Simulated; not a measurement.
Redistribution: C3H6FI + CHBr2I → C3H6I2 + CHBr2F

Species: C3H6FI `CC(I)CF`, singlet; CHBr2I (dibromoiodomethane) `BrC(Br)I`, singlet; C3H6I2 (1,2-diiodopropane) `CC(I)CI`, singlet; CHBr2F (dibromofluoromethane) `FC(Br)Br`, singlet. The partners trade F for I; both sit on C, so the bond types are kept.

Shapes, held fixed at every level: PBE0-D4/def2-TZVP. Flexible molecules stand in one conformer, not always the lowest. Programs: an electronic-structure code. Electronic energies: no zero-point or thermal term.

| level | kind | ΔE (kJ/mol) | less CCSD(T)/def2-TZVPP |
| --- | --- | --- | --- |
| HF/def2-TZVPP | Hartree–Fock | -29.5 | +1.5 |
| r2SCAN-D4/def2-TZVPP | meta-GGA | -39.3 | -8.3 |
| PBE0-D4/def2-TZVPP | global hybrid | -35.4 | -4.4 |
| wB97M-V/def2-TZVPP | range-separated hybrid | -31.4 | -0.4 |
| wB97X-V/def2-TZVPP | range-separated hybrid | -30.0 | +1.0 |
| B2PLYP/def2-TZVPP | double hybrid | -31.5 | -0.5 |
| CCSD/def2-TZVPP | coupled cluster or CI | -29.4 | +1.6 |
| CCSD(T)/def2-TZVPP | coupled cluster or CI | -31.0 | 0.0 |

The highest level, CCSD(T)/def2-TZVPP, gives ΔE = -31.0 kJ/mol; the levels span -39.3 to -29.4. The column of differences is taken from that level and isn't an error. No measured value is set beside it here. For atoms past krypton def2 sets carry core potentials with scalar relativity. Relativity is left out for Br. Outer-core shells of Br, I are correlated in most correlated rows, in sets that cover them unevenly.

Timing: 27 timed runs behind this (inputs of 5 to 11 atoms) took 1.9 s to 5.7 min of wall time each (median 7 s), on 2 to 4 threads of various AMD EPYC and Arm Neoverse processors, plus one NVIDIA H100 GPU for 7 of the runs. The hosts and some GPUs were shared, and the program was a development build.
